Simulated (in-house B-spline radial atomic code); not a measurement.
## Ionising Sg²⁺ with different functionals

Computed with an all-electron radial atomic-structure program (B-spline basis): scalar-relativistic (spin-free X2C) Hamiltonian, Fermi nucleus of rms radius 5.96664 fm, spin-polarised at highest spin, spherical fractional occupations for the functionals, and exact exchange of hybrids averaged over the configuration. The ionisation energy is the difference of two self-consistent energies, [Rn] 5f14 6d3 7s1 → [Rn] 5f14 6d3, without Breit or QED terms; ε is the level of the shell that loses the electron (its least bound occupied spin orbital). There is no spin-orbit coupling in this Hamiltonian.

```tsv
method	rung	ΔSCF (eV)	-ε(7s) (eV)
PBE0	global hybrid	26.29	23.46
B3LYP	global hybrid	26.35	23.23
TPSSh	global hybrid	26.26	22.89
BHandHLYP	global hybrid	?	?
r2SCAN0	global hybrid	?	?
B97-1	global hybrid	26.00	23.06
HSE06	range-separated hybrid	26.30	23.05
wB97X	range-separated hybrid	25.64	25.15
CAM-B3LYP	range-separated hybrid	26.20	24.58
LC-wPBE	range-separated hybrid	26.09	25.86
```

(1) What does BHandHLYP give?

(2) What does r2SCAN0 give?

(3) Among the functionals, which spreads more, the ΔSCF values or the orbital energies?

(4) How do they compare with the NIST value?

Answers

(1) ΔSCF 25.88 eV, and -ε(7s) = 24.04 eV.

(2) ΔSCF 26.39 eV, and -ε(7s) = 23.80 eV.

(3) The orbital energies: ΔSCF values span about 0.75 eV and the orbital energies 2.97 eV.

(4) NIST lists 25.8 eV ± 0.5 (semi-empirical, ground level to ground level). Errors run from -0.16 to +0.59 eV; all lie within about twice that uncertainty, so the table can't rank the methods.

Timing: 10 timed runs behind this needed 1.1 to 9.1 s of wall time each (median 1.5 s), on one thread (processor not recorded).
